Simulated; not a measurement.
HfO$_{2}$, triplet, at a GFN2-xTB geometry (such geometries of metal compounds can be far from the true shape) (the multiplicity is a formal guess) (core potentials on Hf).

Input for the program:
Input:
```yaml
crystal:
  periodic: [false, false, false]
  atoms:
    - {symbol: Hf, position_ang: [0.04722398, -0.00054983, 0.05578566]}
    - {symbol: O, position_ang: [1.10121645, 0.29859966, -1.36021799]}
    - {symbol: O, position_ang: [-1.52623229, -0.29365116, 0.85814707]}
basis:
  gaussian:
    orbitals: def2-TZVP
hamiltonian:
  xc: {name: B97M-V}
magnetization: {spin_polarized: true, initial_magnetization: 2}
accuracy: high
```

Problem. Estimate the <S^2> that B97M-V/def2-TZVP returns for this input.

Solution. 2.007

Problem. What total energy does B97M-V/def2-TZVP give?

Solution. -198.436671 Ha

Problem. What number of basis functions does B97M-V/def2-TZVP give?

Solution. 102

Problem. Roughly what does it cost on one core?

Solution. about 2.1 core-minutes (a rough figure).
